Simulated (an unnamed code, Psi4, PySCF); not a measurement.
Molecule: 2,2-difluorooxete, C3H2F2O (charge 0, singlet). SMILES: C1(F)(F)OC=C1
Geometry: optimised at B3LYP-D3(BJ)/def2-TZVP (unnamed code).

Property: vertical triplet-singlet gap, E(triplet) - E(singlet), in eV. Conventions: each state is the SCF solution reached for its charge and spin; open shells spin-unrestricted; non-relativistic; spin-orbit terms left out; no dispersion term unless named; 6-311+G** with 5d; 6-31G* and kin with 6d, 5d where marked; frozen cores in correlated levels. Ab initio and DFT rows: single points at B3LYP-D3(BJ) geometries (unnamed code). Levels can end on unlike triplets.

| level | program | vertical triplet-singlet gap, E(triplet) - E(singlet) (eV) |
|---|---|---|
| HF/6-31G* | unnamed code | 3.12 |
| PBE/6-31G* | unnamed code | 3.80 |
| B3LYP/STO-3G | unnamed code | 3.99 |
| B3LYP/6-31G* | unnamed code | 3.81 |
| B3LYP/6-311+G** | unnamed code | 3.78 |
| M06-2X/6-31G* (5d) | PySCF | 4.08 |
| wB97X-D/6-31G* | Psi4 | 3.88 |
| MP2/6-31G* | unnamed code | 4.21 |
| MP2/6-311+G** | unnamed code | 4.18 |
| B3LYP/def2-TZVPD | unnamed code | 3.77 |
| PBE0/def2-TZVPD | unnamed code | 3.68 |
| wB97X-V/def2-TZVPD | unnamed code | 3.89 |

No value to compare with is used here. The 9 habitual levels span 3.12 (HF/6-31G*) to 4.21 eV (MP2/6-31G*); wB97X-V/def2-TZVPD gives 3.89.

The levels are drawn from those run, B3LYP/6-31G* more often than the rest, none by its result; left out are runs that failed, that the program found above a lower state of the same kind, or whose <S^2> lies over 0.5 above the pure value.
